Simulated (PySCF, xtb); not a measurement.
ethynylcyclobutane (C₆H₈), SMILES C#CC1CCC1.

GFN2-xTB run with xtb at its own geometry gives an orbital gap of 6.64 eV and a dipole moment of 0.64 D.

The structure is a stationary point at B3LYP-D3(BJ)/def2-SVP.

**Question.** What does PBE/def2-TZVP (PySCF) give? (The exact figures need the calculation; the answer reports its results.)

**Answer.** gap 6.21 eV (levels -6.31 and -0.10 eV), dipole 0.93 D.
